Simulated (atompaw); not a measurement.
Cutoff test, Pr, PAW (atompaw)

praseodymium (Pr), PAW, made with atompaw 4.2.0.5 (LDA (PW92), scalar-relativistic). Core [Kr] 4d10, reference 4f2.5 5s2 5p6 5d0.5 6s2 6p0. Waves: 5s (bound): rc 1.95 bohr; 6s (bound): rc 2.85 bohr; 5p (bound): rc 2.05 bohr; 6p (bound, empty): rc 2.85 bohr; 5d (bound): rc 2.85 bohr; 5d channel at 0.15 Ry: rc 2.85 bohr; 4f (bound): rc 1.70 bohr; 4f channel at 0.75 Ry: rc 1.70 bohr. Local part: bessel scheme, radius 2.75 bohr. Core correction: smooth core density matched at 1.55 bohr. Augmentation charge: sinc compensation charge, radius 2.70 bohr; PAW radius 2.85 bohr; waves and projectors: custom rrkj gramschmidtortho.

The pseudo-atom Hamiltonian at the reference potential is diagonalised in spherical Bessel functions j_l(qr) that vanish at 20 bohr, with q² up to the cutoff. All-electron valence levels (Ry): 5s -2.9886, 6s -0.2776, 5p -1.6727, 6p -0.0996, 5d -0.1931, 4f -0.2750.

Problem. How do the lowest levels (Ry) of each channel move with the cutoff, and are there ghosts?

Solution.

```json
{"cutoff (Ry)": "8", "s #1": "-2.9708", "s #2": "-0.2639", "s #3": "0.0050", "p #1": "-1.6317", "p #2": "-0.0800", "p #3": "0.0542", "d #1": "-0.1833", "f #1": "0.0920", "Σ f·Δε (mRy)": "1231.7"}
{"cutoff (Ry)": "12", "s #1": "-2.9869", "s #2": "-0.2772", "s #3": "0.0025", "p #1": "-1.6572", "p #2": "-0.0930", "p #3": "0.0493", "d #1": "-0.1928", "f #1": "0.0918", "Σ f·Δε (mRy)": "1014.6"}
{"cutoff (Ry)": "15", "s #1": "-2.9882", "s #2": "-0.2774", "s #3": "0.0025", "p #1": "-1.6698", "p #2": "-0.0990", "p #3": "0.0472", "d #1": "-0.1929", "f #1": "0.0914", "Σ f·Δε (mRy)": "934.7"}
{"cutoff (Ry)": "21", "s #1": "-2.9885", "s #2": "-0.2776", "s #3": "0.0024", "p #1": "-1.6725", "p #2": "-0.0994", "p #3": "0.0471", "d #1": "-0.1930", "f #1": "0.0049", "Σ f·Δε (mRy)": "701.5"}
{"cutoff (Ry)": "25", "s #1": "-2.9885", "s #2": "-0.2776", "s #3": "0.0024", "p #1": "-1.6726", "p #2": "-0.0995", "p #3": "0.0471", "d #1": "-0.1931", "f #1": "-0.1360", "Σ f·Δε (mRy)": "348.9"}
{"cutoff (Ry)": "35", "s #1": "-2.9886", "s #2": "-0.2776", "s #3": "0.0024", "p #1": "-1.6727", "p #2": "-0.0995", "p #3": "0.0471", "d #1": "-0.1931", "f #1": "-0.2559", "Σ f·Δε (mRy)": "48.0"}
{"cutoff (Ry)": "45", "s #1": "-2.9886", "s #2": "-0.2776", "s #3": "0.0024", "p #1": "-1.6727", "p #2": "-0.0995", "p #3": "0.0471", "d #1": "-0.1931", "f #1": "-0.2735", "Σ f·Δε (mRy)": "4.0"}
{"cutoff (Ry)": "50", "s #1": "-2.9886", "s #2": "-0.2776", "s #3": "0.0024", "p #1": "-1.6727", "p #2": "-0.0995", "p #3": "0.0471", "d #1": "-0.1931", "f #1": "-0.2741", "Σ f·Δε (mRy)": "2.5"}
{"cutoff (Ry)": "60", "s #1": "-2.9886", "s #2": "-0.2776", "s #3": "0.0024", "p #1": "-1.6727", "p #2": "-0.0995", "p #3": "0.0471", "d #1": "-0.1931", "f #1": "-0.2742", "Σ f·Δε (mRy)": "2.1"}
{"cutoff (Ry)": "70", "s #1": "-2.9886", "s #2": "-0.2776", "s #3": "0.0024", "p #1": "-1.6727", "p #2": "-0.0995", "p #3": "0.0471", "d #1": "-0.1931", "f #1": "-0.2747", "Σ f·Δε (mRy)": "0.8"}
{"cutoff (Ry)": "90", "s #1": "-2.9886", "s #2": "-0.2776", "s #3": "0.0024", "p #1": "-1.6727", "p #2": "-0.0995", "p #3": "0.0471", "d #1": "-0.1931", "f #1": "-0.2749", "Σ f·Δε (mRy)": "0.3"}
{"cutoff (Ry)": "400", "s #1": "-2.9886", "s #2": "-0.2776", "s #3": "0.0024", "p #1": "-1.6728", "p #2": "-0.0995", "p #3": "0.0471", "d #1": "-0.1931", "f #1": "-0.2750", "Σ f·Δε (mRy)": "0.0"}
```

Result: no extra level below or beside the all-electron valence levels (s, p, d, f tested); 10 mRy is reached at 45 Ry and 1 mRy at 70 Ry.

Time and hardware: the atompaw run behind this took 27 s on one thread (processor not recorded).
